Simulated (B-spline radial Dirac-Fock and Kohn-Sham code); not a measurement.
## Compton profile of Md⁵⁺

System: the Md⁵⁺ ion in the configuration 1s2 2s2 2p6 3s2 3p6 3d10 4s2 4p6 4d10 4f14 5s2 5p6 5d10 5f10 6s2 6p6.

Level of theory: the impulse approximation on Dirac-Fock densities; a radial finite-basis atomic code. pz is in atomic units of momentum; subshell profiles are per electron, for a selection of subshells; open shells are spread over both j values by their weights.

```csv
pz,J total,J 2p1/2,J 3d3/2,J 4f7/2,J 6p3/2
0,8.845,0.0109,0.0216,0.0404,0.342
0.2,8.805,0.0109,0.0216,0.0404,0.342
0.3,8.752,0.0109,0.0216,0.0404,0.340
0.4,8.674,0.0109,0.0216,0.0404,0.337
0.5,8.569,0.0109,0.0216,0.0404,0.331
0.6,8.436,0.0109,0.0216,0.0404,0.320
0.8,8.090,0.0109,0.0216,0.0404,0.287
1,7.665,0.0109,0.0216,0.0404,0.240
1.2,7.209,0.0109,0.0216,0.0404,0.185
1.4,6.770,0.0109,0.0216,0.0404,0.133
1.6,6.379,0.0109,0.0216,0.0404,0.0892
1.8,6.044,0.0109,0.0216,0.0404,0.0577
2,5.757,0.0109,0.0216,0.0404,0.0377
2.5,5.149,0.0109,0.0216,0.0404,0.0205
3,4.562,0.0109,0.0216,0.0403,0.0195
4,3.427,0.0109,0.0216,0.0401,0.0131
5,2.620,0.0109,0.0215,0.0395,0.00507
7,1.854,0.0109,0.0214,0.0360,0.00207
10,1.226,0.0108,0.0207,0.0257,0.00103
15,0.6249,0.0105,0.0173,0.00997,0.000229
20,0.3615,0.00990,0.0122,0.00318,0.000162
30,0.1488,0.00786,0.00437,0.000315,2.09e-05
40,0.07311,0.00553,0.00134,3.83e-05,1.59e-05
60,0.02452,0.00230,0.000141,1.15e-06,6.95e-06
100,0.006142,0.000407,4.32e-06,< 1e-6,< 1e-6
```

J(0) = 8.845. The 6p3/2 subshell gives the largest part, 15 %.

Mean momentum ⟨p⟩ by subshell (a.u.): 1s1/2 135, 2s1/2 47.9, 2p1/2 61.5, 2p3/2 46.2, 3s1/2 23.2, 3p1/2 27.6, 3p3/2 23.0, 3d3/2 27.6, 3d5/2 26.4, 4s1/2 12.5, 4p1/2 14.1, 4p3/2 12.2, 4d3/2 13.8, 4d5/2 13.3, 4f5/2 14.8, 4f7/2 14.5, 5s1/2 6.50, 5p1/2 7.02, 5p3/2 6.13, 5d3/2 6.34, 5d5/2 6.08, 5f5/2 5.35, 5f7/2 5.23, 6s1/2 2.88, 6p1/2 2.99, 6p3/2 2.51.

Values without a named source are computed, but for edge energies of neutral atoms, which are taken from tables.
